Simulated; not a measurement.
Geometry optimisation, RKS CAM-B3LYP-D4/STO-3G.

Input file:

```yaml
crystal:
  periodic: [false, false, false]
  atoms:
    - { symbol: O, position_ang: [-1.1861, 0.6592, 1.4019] }
    - { symbol: C, position_ang: [-0.9506, 1.5443, 0.5477] }
    - { symbol: "N", position_ang: [-0.4304, 1.325, -0.7028] }
    - { symbol: C, position_ang: [-0.61913, 2.20033, -1.70352] }
    - { symbol: Si, position_ang: [-1.34998, 3.91694, -1.70588] }
    - { symbol: H, position_ang: [-1.1527, 2.6287, 0.7495] }
    - { symbol: H, position_ang: [-0.14609, 1.95318, -2.64253] }
    - { symbol: H, position_ang: [-1.42516, 4.38095, -3.12236] }
    - { symbol: H, position_ang: [-0.61796, 4.92135, -0.89445] }
    - { symbol: H, position_ang: [-2.79424, 3.88626, -1.21561] }
basis:
  gaussian: { orbitals: STO-3G }
hamiltonian:
  xc: cam_b3lyp
  dispersion: d4
relax:
  f_tol: 0.015
  max_steps: 40
output:
  orbitals: {}
```

Launched with:

```bash
$ dft run input.yaml --threads 1 --pin off --max-ram 2048MiB --backend cpu --events-out ev --progress --plain --runs-dir out
```

Question: Where does it end, and by what steps?

Answer: It did not converge within its limit. Limits of this set-up: minimal basis. After 39 steps the energy has fallen by 0.870 eV; O1 moved furthest, 2.16 Å.

```
step  energy less start (eV)  largest force component (eV/Å)  accepted
   0                  0.0000                           6.201       yes
   2                 -0.5724                           1.194       yes
   4                 -0.6400                           0.337       yes
   6                 -0.6494                           0.115       yes
   8                 -0.6562                           0.153       yes
  10                 -0.6667                           0.092       yes
  12                 -0.6602                           1.223        no
  14                 -0.6841                           0.420       yes
  16                 -0.6897                           0.725        no
  18                 -0.6979                           0.150       yes
  20                 -0.7083                           0.368       yes
  22                 -0.7160                           0.125       yes
  24                 -0.7249                           0.241       yes
  26                 -0.7317                           0.340       yes
  28                 -0.7409                           0.244       yes
  30                 -0.7616                           0.777       yes
  32                 -0.7960                           0.929       yes
  34                 -0.8165                           0.692       yes
  36                 -0.8451                           0.282       yes
  38                 -0.8559                           0.808       yes
  39                 -0.8703                           0.145       yes
```

```xyz
10
Properties=species:S:1:pos:R:3
O -1.656 2.621 0.639
C -0.693 1.829 0.559
N -0.047 1.452 -0.750
C -0.454 2.251 -1.716
Si -1.658 3.705 -1.635
H -0.238 1.291 1.426
H -0.063 1.974 -2.710
H -1.584 4.290 -2.953
H -1.259 4.732 -0.704
H -3.020 3.273 -1.445
```

The run took 2.2 min on 1 thread of Intel(R) Xeon(R) Platinum 8175M CPU @ 2.50GHz (Skylake/Cascade Lake) (shared host), peak memory 0.16 GiB.
